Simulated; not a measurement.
Stretching the Al1–H2 bond in CH5AlO (SMILES C[O][AlH2]) (multiplicity 1 held, fragments rigid). Energies count from the point at 1.571 Å.
Geometry at that point (charge 0, multiplicity 1):
```xyz
8

Al    -0.4845     0.8978     0.6260
H     -0.4527     1.2177     2.1639
H     -1.2211     1.7731    -0.4631
O      0.3397    -0.4921     0.1337
C      0.5615    -1.1306    -1.1007
H      0.0882    -0.6005    -1.9355
H      1.6351    -1.1935    -1.2991
H      0.1620    -2.1481    -1.0701
```

Restricted levels (R-, RO-) in cc, def2 and unpolarised 6-31G sets keep to the state of the molecule at rest. Active spaces are followed from a long bond inwards. Levels need not reach the same state.

Frozen-core correlation.

Programs: an electronic-structure code. Values without a source in brackets are computed.

R-PBE/cc-pV(T+d)Z gives 455.1 kJ/mol for the energy at R = 5.028 Å.

Question: Predict the shift from PBE, with its sign, for: R-r2SCAN/cc-pV(T+d)Z, R-wB97X-V/cc-pV(T+d)Z, R-MP2/cc-pV(T+d)Z, R-CCSD(T)/cc-pV(T+d)Z, SC-NEVPT2 on CASSCF(2,2)/cc-pV(T+d)Z, FIC-MRCISD+Q on CASSCF(2,2)/cc-pV(T+d)Z.

Answer: R-r2SCAN/cc-pV(T+d)Z 37.9; R-wB97X-V/cc-pV(T+d)Z 157.3; R-MP2/cc-pV(T+d)Z 53.1; R-CCSD(T)/cc-pV(T+d)Z -122.9; SC-NEVPT2 on CASSCF(2,2)/cc-pV(T+d)Z -103.2; FIC-MRCISD+Q on CASSCF(2,2)/cc-pV(T+d)Z -85.7 kJ/mol. 3 of 6 lie above PBE; the widest gap is to R-wB97X-V/cc-pV(T+d)Z. Restricted coupled cluster breaks down at a bond stretched this far, where the perturbative triples overshoot, so the R-CCSD(T) value, below both multireference levels, reflects a failure of the method and is not the bond's true energy.

Doubts at one or more of the structures used: a restricted determinant that unrestricted orbitals would lower (R-PBE/cc-pV(T+d)Z, R-r2SCAN/cc-pV(T+d)Z, R-wB97X-V/cc-pV(T+d)Z, R-MP2/cc-pV(T+d)Z, R-CCSD(T)/cc-pV(T+d)Z); other coupled-cluster roots lie near (R-CCSD(T)/cc-pV(T+d)Z); T1 above 0.05 (R-CCSD(T)/cc-pV(T+d)Z).
